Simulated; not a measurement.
The numbers below are computed, except where a source is named.
Fr0.1+, configuration [Rn] 7s(up 0.9, down 0) (fractional occupations, a model configuration). Level of theory: scalar-relativistic Kohn-Sham, PBE, spin-polarised, spherical densities, finite nucleus; Fermi nuclear charge, rms radius 5.6951 fm (a radial shooting solver on a logarithmic mesh with Libxc functionals).

Unscreened Slater integrals over Kohn-Sham orbitals (hartree). They are taken over the spin-up orbitals.

integral       value
F0(7s,7s)    0.16823
F0(7s,6p)    0.20973
G1(7s,6p)   0.020054
F0(7s,6s)    0.21432
G0(7s,6s)  0.0072397
F0(7s,5d)    0.22083
G2(7s,5d)  0.0062624
F0(6p,6p)    0.39841
F2(6p,6p)    0.21538
F0(6p,6s)    0.44203
G1(6p,6s)    0.27077
F0(6p,5d)    0.49265
F2(6p,5d)    0.15528
G1(6p,5d)   0.050066
G3(6p,5d)   0.045487
F0(6s,6s)    0.51008
F0(6s,5d)    0.60409
G2(6s,5d)    0.11105
F0(5d,5d)    0.87066
F2(5d,5d)    0.46044
F4(5d,5d)    0.31138

Run time: the calculation behind this needed 0.45 s (wall time) on one thread (processor not recorded).
